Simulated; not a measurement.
Reactions of C₂H₆BFO, SMILES `OCCBF`.

Calculated with an electronic-structure code (gas phase, PBE0-D4/def2-TZVP geometries, no zero-point term in ΔE). CBS: MP2 limit from def2 TZ/QZ plus the TZ coupled-cluster correction, frozen cores. This one scheme is used for every species. Functionals use def2-TZVPP. def2 core potentials past Kr. For In outer-core shells are correlated without core-valence functions, which leaves a few kJ/mol of doubt a bond. Each species was taken in one conformer, which may not be the lowest. Close contacts that the SMILES don't draw, and that count in the energies: F···Al 2.04 Å in `[OH][AlH][S]BF`; In···O 2.48 Å in `OC[CH2][InH2]`.

| reaction | B2PLYP (eV) |
| --- | --- |
| `OCCBF` + `C=C(N)[SiH3]` → `C=C([SiH3])NBF` + `CCO` | -1.34 |
| `OCCBF` + NH₃ → `NCBF` + CH₃OH | 0.56 |
| `OCCBF` + H₂S → `FBS` + `CCO` | -0.77 |
| `OCCBF` + `O[SiH2][SiH3]` → `FBO[SiH2][SiH3]` + `CCO` | -1.54 |
| `OCCBF` + `FCOCS` → `FBOCS` + `OCCCF` | -1.59 |
| `OCCBF` + `CNC` → `CN(C)CO` + `CBF` | -0.14 |
| `OCCBF` + `NC=C=O` → `O=C=CNCO` + `CBF` | 0.10 |
| `OCCBF` + H₂O → `OCCO` + `BF` | 0.90 |
| `OCCBF` + `[OH][AlH][SH]` → `[OH][AlH][S]BF` + `CCO` | -0.82 |
| `OCCBF` + `[SiH3][N]([SiH3])[InH2]` → `FBN([SiH3])[SiH3]` + `OC[CH2][InH2]` | -0.72 |

Q: Give the CCSD(T)/CBS values in the same order. (Estimate.)

A: The calculation gave: -1.32, 0.62, -0.73, -1.50, -1.59, -0.14, 0.13, 0.99, -0.87, -0.72 eV.

Largest T1 diagnostic: 0.015, for `NC=C=O`.

Wall times of runs on species here (3 to 14 atoms): PBE0-D4/def2-TZVPP single point (27 runs), 0.2 to 6 s each; PBE0-D4/def2-TZVP vibrational analysis (21 runs), 0.8 s to 5.4 min each. They ran on 2 to 4 threads of various AMD EPYC, Arm Neoverse and Intel Xeon processors (where recorded). Some hosts were shared, so the times are rough. The program was a development build.
